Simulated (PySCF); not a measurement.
Match each property card to its molecule.

Structures:
1. `[CH3][Be][Se]C`
2. `C=C[BH2-][NH3+]`
3. `NBNC=O`
4. `CCC(C)(C)[BH2-][NH3+]`

Card P (geometry PBE0-D3(BJ)/def2-SVP):
- Rotational constants A, B, C: 19.057, 3.847, 3.725 GHz
- Static isotropic polarisability (CAM-B3LYP/def2-SVPD): 55.5 au
- Largest of the computed one-bond spin–spin couplings (means over like bonds) (B3LYP/pcJ-1, spin–dipole term left out for some pairs): 13C–1H +164.1, 13C–1H +160.3, 13C–1H +133.4, 11B–1H +108.1 (×2), 15N–1H -71.6 (×3), 13C–13C +66.1, 13C–11B +62.9, 15N–11B -2.3 Hz
- Core binding energies (ΔSCF SCAN, pcX-2 on the ionised atom, pcseg-1 elsewhere, spin-free X2C): B1s 194.0, C1s 289.1, C1s 289.4, N1s 408.0 eV
- 13C chemical shifts (computed TMS as zero) by class (GIAO PBE0/pcSseg-1): 157.0 (1 C), 135.5 (1 C) ppm
- Lowest triplet excitation (Tamm–Dancoff) (TDA CAM-B3LYP/def2-SVPD): 4.24 eV
- Lowest singlet excitation (TDDFT CAM-B3LYP/def2-SVPD): 6.06 eV (205 nm, f = 0.115)

Card Q (geometry PBE0-D3(BJ)/def2-SVP):
* Rotational constants A, B, C: 9.534, 4.535, 3.073 GHz
* Static isotropic polarisability (CAM-B3LYP/def2-SVPD): 47.0 au
* Lowest singlet excitation (TDDFT CAM-B3LYP/def2-SVPD): 5.30 eV (234 nm, f = 0.002)
* Point group: Cs
* Core binding energies (ΔSCF SCAN, pcX-2 on the ionised atom, pcseg-1 elsewhere, spin-free X2C): B1s 196.2, C1s 294.0, N1s 405.0, N1s 405.8, O1s 537.5 eV

Card R (geometry PBE0-D3(BJ)/def2-SVP):
- Rotational constants A, B, C: 2.504, 2.179, 1.640 GHz
- Static isotropic polarisability (CAM-B3LYP/def2-SVPD): 90.0 au
- Point group: C1
- Lowest singlet excitation (TDDFT CAM-B3LYP/def2-SVPD): 6.13 eV (202 nm, f = 0.006)
- HOMO energy (CAM-B3LYP/def2-SVPD): -8.37 eV
- Dipole moment (CAM-B3LYP/def2-SVPD): 4.82 D

Card S (geometry PBE0-D3(BJ)/def2-SVP):
- Rotational constants A, B, C: 9.202, 2.281, 1.872 GHz
- Static isotropic polarisability (CAM-B3LYP/def2-SVPD): 70.3 au
- Isotropic shieldings of nuclei other than C and H, by class (GIAO PBE0/pcSseg-1): 76 (1 Be), 2026 (1 Se) ppm
- HOMO energy (CAM-B3LYP/def2-SVPD): -7.87 eV
- Core binding energies (ΔSCF SCAN, pcX-2 on the ionised atom, pcseg-1 elsewhere, spin-free X2C): Be1s 120.0, C1s 289.7, C1s 291.2 eV
- 13C chemical shifts (computed TMS as zero) by class (GIAO PBE0/pcSseg-1): 2.0 (1 C), -10.5 (1 C) ppm

Species are written as SMILES; each is one conformer at its optimised geometry, gas phase, non-relativistic unless stated. Electronic properties by PySCF. NMR classes are plain means over equivalent atoms (diastereotopic ones count apart unless rotation or inversion swaps them), as if these changed places fast.

**Question.** Which card belongs to which structure?

**Answer.** P = 2, Q = 3, R = 4, S = 1. What ties each card to its structure:
- 1 (card S), C2H6BeSe, monoisotopic mass 119.0 u, 4 heavy atoms: 2 C in 2 classes; core lines of Be and C; the least shielded carbon (2.0 ppm) is a carbon bonded to Se and 3 H; an asymmetric top with C = 1.872 GHz; polarisability 70.3 au for 56 electrons. NMR values of atoms bound to Se lack the spin–orbit term that these neighbours bring.
- 2 (card P), C2H8BN, monoisotopic mass 57.1 u, 4 heavy atoms: 2 C in 2 classes; core lines of B, C and N; the least shielded carbon (157.0 ppm) is an alkene CH carbon; an asymmetric top with C = 3.725 GHz, the highest such constant on the cards; polarisability 55.5 au for 32 electrons.
- 3 (card Q), CH5BN2O, monoisotopic mass 72.0 u, 5 heavy atoms: core lines of B, C, N and O; point group Cs; an asymmetric top with C = 3.073 GHz; polarisability 47.0 au for 38 electrons, the smallest shown.
- 4 (card R), C5H16BN, monoisotopic mass 101.1 u, 7 heavy atoms: an asymmetric top with C = 1.640 GHz, the lowest such constant on the cards; polarisability 90.0 au for 58 electrons, the largest shown; dipole 4.82 D.

Cost: 14 timed runs behind this (inputs of 10 to 23 atoms) took 6.7 s to 1.7 min of wall time each (median 25 s), on one thread (processor not recorded). Among them: PBE0/pcSseg-1 NMR shielding (2 runs, 10 to 12 atoms), 6.7 to 10 s each; B3LYP/pcJ-1 indirect spin-spin coupling (12 atoms), 24 s; PBE0-D3(BJ)/def2-SVP geometry optimisation (4 runs, 10 to 23 atoms), 14 to 79 s each; TDDFT CAM-B3LYP/def2-SVPD (4 runs, 10 to 23 atoms), 12 s to 1.7 min each. This isn't a like-for-like benchmark.
